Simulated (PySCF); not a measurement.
Au(NCMe)(SiH3), C₂H₆AuNSi (singlet state).
Bonds: Au1–N2, Au1–Si8, N2–C3, C3–C4. Hydrogens: H5, H6, H7 on C4; H9, H10, H11 on Si8.

Method used: PBE0-D3(BJ)/def2-SVP geometry optimisation, gas phase, def2 core potentials past Kr in PySCF 2.14.0.

Q: Give the optimised bond lengths and angles.

A: 
```tsv
bond	length (Å)
Au1–N2	2.166
Au1–Si8	2.326
N2–C3	1.153
C3–C4	1.448
C4–H5, C4–H6, C4–H7	1.099
Si8–H9, Si8–H10, Si8–H11	1.502
```

Bonds in one row agree within 0.01 Å and their mean is given. A selection of angles:
```tsv
angle	degrees
N2–Au1–Si8	180.0
Au1–N2–C3	179.7
N2–C3–C4	179.9
C3–C4–H5	109.9
H5–C4–H6	109.1
Au1–Si8–H9	112.9
H9–Si8–H10	106.0
```

Si8 (silicon bonded to Au and 3 H) is distorted tetrahedral (angles from 106.0° to 112.9°). The 5 heavy atoms lie on one line within 0.05 Å.

Point group: near C3v, missed by 0.11 Å at most; the miss may be what the optimiser left on a soft mode (C3 holds within 0.08 Å). No PBE0-D3(BJ)/def2-SVP frequencies stand behind this structure, so it isn't proved a minimum.

Hardware: one thread, Arm Neoverse V2, shared host. Cost: 66 s of wall time. This is the geometry optimisation.
